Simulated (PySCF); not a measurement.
**How methods differ on the ionisation energy of At**

At [Xe] 4f14 5d10 6s2 6p5 (2P) → At⁺ [Xe] 4f14 5d10 6s2 6p4 (3P), as a difference of total energies. Calculation: PySCF 2.14, in ANO-RCC-VTZP; the spin-free X2C one-electron Hamiltonian (Gaussian nucleus). Correlated levels: valence and next inner shell: [Kr] 4d10 4f14 frozen. The calculations carry no spin-orbit coupling.

```csv
method,ionisation energy (eV)
UHF,9.001
MP2 (valence and next inner shell),9.949
SCS-MP2 (valence and next inner shell),9.896
CCSD (valence and next inner shell),9.890
CCSD(T) (valence and next inner shell),9.943
```

Task: How much does correlation contribute at CCSD(T) (valence and next inner shell)?

Result: 9.943 − (9.001) = 0.942 eV, measured against UHF.

Spin-orbit coupling is strong in these open shells (close to jj coupling). The scalar numbers leave it out and a first-order estimate fails, so it can dominate the gap to the real levels.

Errors of the correlated levels include the incompleteness of this basis and the frozen core.

For comparison: 9.318 eV (measured; NIST Atomic Spectra Database, ionization energies).
